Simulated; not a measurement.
Reactions of BFGeH₄S (`F[BH][GeH2][SH]`).

Program: an electronic-structure code. Geometries: PBE0-D4/def2-TZVP. ΔE: electronic, gas phase. CCSD(T)/CBS adds triple-zeta CCSD(T) − MP2 to the extrapolated MP2 energy (def2 sets, frozen cores). This one scheme is used for every species. For Br, Ge outer-core shells are correlated without core-valence functions, which leaves a few kJ/mol of doubt a bond. Scalar relativity is left out up to krypton. One conformer a species, not always the lowest.

Q: Order these by ΔE at CCSD(T)/CBS, lowest first. (An estimate is asked.)
A. `F[BH][GeH2][SH]` + `BCl` → `FBBCl` + `[SH][GeH3]`
B. `F[BH][GeH2][SH]` + silanol → `O[SiH2][GeH2][SH]` + `BF`
C. `F[BH][GeH2][SH]` + PH₃ → `[PH2][GeH2][SH]` + `BF`
D. `F[BH][GeH2][SH]` + `BO` → `BOBF` + `[SH][GeH3]`
E. `F[BH][GeH2][SH]` + HBr → `FBBr` + `[SH][GeH3]`
F. `F[BH][GeH2][SH]` + `FC[SiH](F)Cl` → `F[BH][GeH2][F]` + `FC[SiH](S)Cl`
G. `F[BH][GeH2][SH]` + H₂O → `OBF` + `[SH][GeH3]`
H. `F[BH][GeH2][SH]` + `O[SiH2]S` → `O[SiH2]SBF` + `[SH][GeH3]`

A: G (-162.7 kJ/mol), D (-137.1 kJ/mol), E (-99.8 kJ/mol), H (-90.0 kJ/mol), C (-42.2 kJ/mol), B (-24.8 kJ/mol), A (+13.3 kJ/mol), F (+79.4 kJ/mol).

Largest T1 diagnostic: 0.014, for `FBBCl`.

Wall-clock times of runs on species here (2 to 10 atoms): PBE0-D4/def2-TZVP relaxation (20 runs), 0.8 to 44 s each; PBE0-D4/def2-TZVP vibrational analysis (16 runs), 0.8 s to 2.4 min each. They ran on 2 to 4 threads of various AMD EPYC, Arm Neoverse and Intel Xeon processors (where recorded). Some hosts were shared, and the program was a development build.
